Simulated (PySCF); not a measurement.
A mixed set of molecules.

All values: PBE0/def2-SVPD (PySCF) at PBE0-D3(BJ)/def2-SVP geometries, gas phase, one conformer each. Core orbitals are frozen in the response; Δα² is half the sum of the squared differences of the principal polarisabilities. The calculation is non-relativistic, for gallium and germanium too. Dipoles and anisotropies that the point group forbids are given as zero.

Task: Rank by HOMO energy, highest first.
A. `CC[C@H]1C[SiH2]CCO1`
B. `CC(C)OC1C[SiH2]C1`
C. `[Cl][GeH3]`

Result: B (-7.20 eV), A (-7.39 eV), C (-8.85 eV).

Task: Rank by HOMO–LUMO gap, highest first.
A. `[Cl][GeH3]`
B. `[H][Ga]([H])([H])<-[O]1CCCC1`
C. `ClCCCl`
D. `CC(C)OC1C[SiH2]C1`
E. `CC[C@H]1C[SiH2]CCO1`

Result: C (8.74 eV), A (8.19 eV), E (8.03 eV), D (7.67 eV), B (7.53 eV).

Task: Rank by mean static polarisability, highest first.
A. `ClCCCl`
B. `[SiH2]1C[C@H](CC)OCC1`
C. `CC(C)OC1C[SiH2]C1`
D. `[H][Ga]([H])([H])<-[O]1CCCC1`
E. `[Cl][GeH3]`

Result: C (15.53 Å³), B (15.13 Å³), D (12.36 Å³), A (8.19 Å³), E (6.86 Å³).

All values together:

| SMILES | formula | μ (D) | HOMO (eV) | LUMO (eV) | α (Å³) | Δα (Å³) | electrons | α per electron (Å³) | ΔSCF removal energy (eV) |
| --- | --- | --- | --- | --- | --- | --- | --- | --- | --- |
| CC[C@H]1C[SiH2]CCO1 | C6H14OSi | 0.49 | -7.39 | 0.64 | 15.13 | 3.80 | 72 | 0.210 | 9.23 |
| [Cl][GeH3] | ClGeH3 | 2.08 | -8.85 | -0.66 | 6.86 | 1.75 | 52 | 0.132 | 11.26 |
| CC(C)OC1C[SiH2]C1 | C6H14OSi | 1.06 | -7.20 | 0.47 | 15.53 | 5.45 | 72 | 0.216 | 8.96 |
| [H][Ga]([H])([H])<-[O]1CCCC1 | C4H11GaO | 4.64 | -7.44 | 0.09 | 12.36 | 1.71 | 74 | 0.167 | – |
| ClCCCl | C2H4Cl2 | 0.00 | -8.80 | -0.07 | 8.19 | 4.04 | 50 | 0.164 | 10.95 |

Conformers: `[CH3:1][CH2:2][C@H:3]1[CH2:4][SiH2:5][CH2:6][CH2:7][O:8]1` with C1–C2–C3–C4 177°, C2–C3–C4–Si5 175°, C3–C4–Si5–C6 -40°, C4–Si5–C6–C7 39°, Si5–C6–C7–O8 -55°; `[CH3:1][CH:2]([CH3:3])[O:4][CH:5]1[CH2:6][SiH2:7][CH2:8]1` with C1–C2–O4–C5 -73°, C2–O4–C5–C6 -150°, O4–C5–C6–Si7 -147°, C5–C6–Si7–C8 18°, C6–Si7–C8–C5 -18°, O4–C5–C8–Si7 143°; `[H][Ga]([H])([H])<-[O]1CCCC1`; `[Cl:1][CH2:2][CH2:3][Cl:4]` with Cl1–C2–C3–Cl4 180°.

A dash marks a removal energy that wasn't run or isn't settled.

Timing: 5 timed runs behind this (TDDFT PBE0/def2-SVPD; inputs of 5 to 22 atoms) took 4.1 s to 14 min of wall time each (median 2.5 min), on one thread of various AMD EPYC, Arm Neoverse and Intel Xeon processors (where recorded). Some hosts were shared with other jobs.
